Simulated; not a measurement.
Valence configurations of the radon ion Rn+. All-electron calculation, Dirac Kohn-Sham, PBE, spin-unpolarised, spherical densities, finite nucleus; open shells are shared between the two j in proportion to 2j + 1; Fermi nuclear charge, rms radius 5.6915 fm. Program: a radial shooting solver on a logarithmic mesh with Libxc functionals. Order these by energy: [Xe] 4f14 5d9.5 6s2 6p5.5; [Hg] 6p5; [Xe] 4f13 5d10 6s2 6p6; [Xe] 4f14 5d10 6s1.5 6p5.5; [Xe] 4f14 5d9 6s2 6p6.

Answer. From the lowest, in eV above it: [Hg] 6p5 0.000; [Xe] 4f14 5d10 6s1.5 6p5.5 7.219; [Xe] 4f14 5d9.5 6s2 6p5.5 20.011; [Xe] 4f14 5d9 6s2 6p6 40.921; [Xe] 4f13 5d10 6s2 6p6 219.31. NIST lists [Hg] 6p5 as the ground configuration; this level of theory agrees among the configurations tried. The energies are those of spherical spin-averaged densities, not of single terms.

Timing: 5 timed runs behind this took 0.18 to 0.2 s of wall time each (median 0.19 s), on one thread (processor not recorded).
